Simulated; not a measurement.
```yaml
crystal:
  periodic: [false, false, false]
  atoms:
    - {symbol: Cu, position_ang: [0.208586, -0.527267, -1.153177]}
    - {symbol: C, position_ang: [0.212908, -0.551756, 0.754820]}
    - {symbol: N, position_ang: [1.188522, -0.155451, 1.603006]}
    - {symbol: C, position_ang: [0.840465, -0.306824, 2.926809]}
    - {symbol: C, position_ang: [-0.416254, -0.824098, 2.923079]}
    - {symbol: N, position_ang: [-0.763314, -0.958752, 1.597208]}
    - {symbol: H, position_ang: [2.072561, 0.208701, 1.271760]}
    - {symbol: H, position_ang: [1.497295, -0.041781, 3.750036]}
    - {symbol: H, position_ang: [-1.073488, -1.099973, 3.742416]}
    - {symbol: H, position_ang: [-1.646006, -1.321342, 1.260686]}
    - {symbol: Se, position_ang: [0.219307, -0.538014, -3.422488]}
    - {symbol: C, position_ang: [-0.484048, 1.269226, -3.750460]}
    - {symbol: H, position_ang: [-1.494584, 1.390178, -3.336711]}
    - {symbol: H, position_ang: [-0.535717, 1.415859, -4.838691]}
    - {symbol: H, position_ang: [0.173765, 2.041284, -3.328292]}
basis:
  gaussian: {orbitals: def2-TZVPD}
total_charge: -1
magnetization: {spin_polarized: true, initial_magnetization: 1}
hamiltonian: {xc: pbe0, dispersion: d4}
scf: {omitted_lower_state_checks: [starts]}
output: {orbitals: {seedname: orbitals}}
```

```sh
$ dft run in.yaml --threads 4 --pin off --events-out ev --progress --plain --max-ram 4787MiB
```

Task: Does this run fit into the memory that it is given?

Result: No. It has 390 basis functions, and the program plans for 6 GiB where 5 GiB are given.

The PBE0-D4/def2-TZVPD single point behind this (15 atoms in its input) lasted 8 s of wall time on 4 threads of Arm Neoverse V1. The host was shared, so the time is rough. The program was a development build.
